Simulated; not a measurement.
Lr15+, 88 electrons, occupied as [Hg] 5f8. Method: Dirac Kohn-Sham, LB94 model potential, spin-unpolarised, spherical densities, finite nucleus; open shells fill j = l - 1/2 first; Fermi nuclear charge, rms radius 5.95 fm (estimated from 0.836 A^(1/3) + 0.57 fm); computed with a radial shooting solver on a logarithmic mesh with Libxc functionals.

Spin-orbit splittings of the eigenvalues, e(l+1/2) - e(l-1/2), with zeta = 2 splitting/(2l+1) and mean radii in bohr:

| shell | occ. | splitting (eV) | zeta (eV) | <r> j=l-1/2 | <r> j=l+1/2 |
|---|---|---|---|---|---|
| 2p | 6 | 6879 | 4586 | 0.03723 | 0.04910 |
| 3p | 6 | 1630 | 1087 | 0.1147 | 0.1358 |
| 3d | 10 | 305.6 | 122.2 | 0.1163 | 0.1223 |
| 4p | 6 | 447.0 | 298.0 | 0.2616 | 0.3013 |
| 4d | 10 | 78.07 | 31.23 | 0.2940 | 0.3051 |
| 4f | 14 | 22.22 | 6.349 | 0.2859 | 0.2912 |
| 5p | 6 | 123.1 | 82.09 | 0.5434 | 0.6235 |
| 5d | 10 | 18.61 | 7.444 | 0.6671 | 0.6911 |
| 5f | 8 | 3.809 | 1.088 | 0.8039 | 0.8165 |
| 6p | 0 | 33.94 | 22.63 | 1.086 | 1.214 |

Run time: the calculation behind this took 0.23 s of wall time on one thread (processor not recorded).
